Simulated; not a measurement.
Cl2Co, quartet, at a GFN2-xTB geometry (such geometries of metal compounds can be far from the true shape).

Input for the program:
Input:
```yaml
crystal:
  periodic: [false, false, false]
  atoms:
    - {symbol: Co, position_ang: [0.00000000, 0.00000000, 0.00000000]}
    - {symbol: Cl, position_ang: [-0.00000000, -0.00000000, -1.94700299]}
    - {symbol: Cl, position_ang: [0.00000000, 0.00000000, 1.94700299]}
basis:
  gaussian:
    orbitals: aug-cc-pVDZ
hamiltonian:
  xc: b3lyp
magnetization: {spin_polarized: true, initial_magnetization: 3}
```

Task: What is the computed <S^2> (B3LYP/aug-cc-pVDZ)?

Result: 3.762

Task: Give the total energy at the level B3LYP/aug-cc-pVDZ.

Result: -2303.3764 Eh
